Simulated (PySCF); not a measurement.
Isomers of C8H11P, one conformer each; single-point electronic energies without zero-point terms and without any empirical dispersion term.

Computed with PySCF at PBE0/pcSseg-1, non-relativistic, each on one gas-phase PBE0-D3(BJ)/def2-SVP geometry that isn't relaxed in the solvent. The solvent is an IEF-PCM continuum (cavity from Bondi-type radii × 1.2). Specific hydrogen bonds and non-electrostatic terms are outside this model.

```
                isomer  relative energy, gas (kcal/mol)  dipole (D)
   `C=Cc1c[pH]c(C)c1C`                              0.0        1.22
`C#CC[P@@]1(=C)C=C1CC`                             93.8        2.68
```

Task: How do the relative energies look in cyclohexane (ε = 2.017)?

Result: 
```csv
isomer,"relative energy, solvent (kcal/mol)",E(solvent) − E(gas) (kcal/mol),dipole in solvent (D)
`C=Cc1c[pH]c(C)c1C`,0.0,-1.5,1.38
`C#CC[P@@]1(=C)C=C1CC`,92.5,-2.8,3.03
```

The order is unchanged. Conformers: `[CH2:1]=[CH:2][c:3]1[cH:4][pH:5][c:6]([CH3:7])[c:8]1[CH3:9]` with C1–C2–C3–C4 -28°; `[CH:1]#[C:2][CH2:3][P@@:4]1(=[CH2:5])[CH:6]=[C:7]1[CH2:8][CH3:9]` with C2–C3–P4–C5 164°, C6–C7–C8–C9 3°. `C#CC[P@@]1(=C)C=C1CC` gains most from the continuum, and it has the largest gas-phase dipole. The gains span 1.3 kcal/mol, the gas-phase energies 93.8 kcal/mol.

Time and hardware: 4 timed runs behind this (PBE0/pcSseg-1 NMR shielding; inputs of 20 atoms) took 32 to 67 s of wall time each, on one thread of Arm Neoverse V1 or Arm Neoverse V2. The hosts were shared with other jobs.
